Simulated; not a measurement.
Reactions of CH6FNSi, SMILES `CN[SiH2]F`.

Calculated with an electronic-structure code (gas phase, PBE0-D4/def2-TZVP geometries, no zero-point term in ΔE). CCSD(T)/CBS adds triple-zeta CCSD(T) − MP2 to the extrapolated MP2 energy (def2 sets, frozen cores). This one scheme is used for every species, atoms too. DFT in def2-TZVPP. No spin–orbit coupling; open shells (•) take unrestricted orbitals. Spin–orbit coupling would lower the free atoms: a little for F. One conformer a species, not always the lowest.

```
                                               reaction  CCSD/CBS(def2) (kJ/mol)  B2PLYP (kJ/mol)  ωB97X-V (kJ/mol)  ωB97M-V (kJ/mol)
                  `CN[SiH2]F` + H₂O → `CN[SiH2]O` + H–F                       52               52                52                51
                              `CN[SiH2]F` → `N[SiH2]CF`                      192              189               182               183
`CN[SiH2]F` + `CO[SiH2]N` → `CO[SiH2]N[SiH2]F` + CH₃NH₂                       -3               -1                -1                -1
            `CN[SiH2]F` + `OBS` → `F[SiH2]OBS` + CH₃NH₂                      -35              -34               -32               -31
      `CN[SiH2]F` + `C=CCC=O` → `CN[SiH2]C=O` + `C=CCF`                      249              245               237               240
              `CN[SiH2]F` + CH₃NH₂ → `CN[SiH2]NC` + H–F                       94              101                96                95
`CN[SiH2]F` + `BN[SiH3]` → `BN([SiH3])[SiH2]F` + CH₃NH₂                       15               20                17                17
          `CN[SiH2]F` + `[CH3]`• → `C[N][SiH2]F`• + CH₄                       13                6                 1                 5
              `CN[SiH2]F` + `C=N` → `C=N[SiH2]NC` + H–F                      111              114               112               111
                `CN[SiH2]F` + F• → `C[N][SiH2]F`• + H–F                     -107             -108              -105              -105
```

Task: Give the CCSD(T)/CBS values in the same order. (Estimate.)

Result: The calculation gave: 51, 191, -3, -34, 248, 91, 14, 13, 108, -110 kJ/mol.

Largest T1 diagnostic: 0.015, for `C[N][SiH2]F`•.

Wall times of runs on species here (2 to 15 atoms): PBE0-D4/def2-TZVPP single point (21 runs), 0.15 to 4.3 s each on 2 to 4 threads, plus one NVIDIA H100 GPU for one of the runs; wB97X-V/def2-TZVPP single point (21 runs), 0.4 to 19 s each on 2 to 4 threads, plus one NVIDIA H100 GPU for one of the runs; CCSD(T)/def2-TZVPP single point (21 runs), 0.25 s to 19 min each on 2 to 4 threads, plus one NVIDIA H100 GPU for 4 of the runs; PBE0-D4/def2-TZVP vibrational analysis (13 runs), 0.8 s to 3.2 min each on 2 to 4 threads. They ran on various AMD EPYC, Arm Neoverse and Intel Xeon processors (where recorded). Some hosts and some GPUs were shared with other jobs. The program was a development build.
